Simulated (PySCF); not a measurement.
Ga(H)3(OH2) (GaH5O), SMILES O.[GaH3] (of its parts, which are bonded in the computed structure), neutral, multiplicity 1. Geometry optimised at B3LYP-D3(BJ)/def2-TZVP.

TDDFT-ωB97X/def2-SVPD (PySCF) puts the lowest singlet excitations at 6.35, 6.39, 7.76, 7.78, 8.30, 8.64 eV.

**Question.** What are the lowest excitation roots from PySCF with ADC(2)/aug-cc-pVDZ? (The exact figures need the calculation; the answer reports its results.)

**Answer.** 6.49, 6.56, 7.73, 7.76, 8.15, 8.24 eV. S1 differs by 0.14 eV (second minus first; roots are paired by order, and the bases may differ).
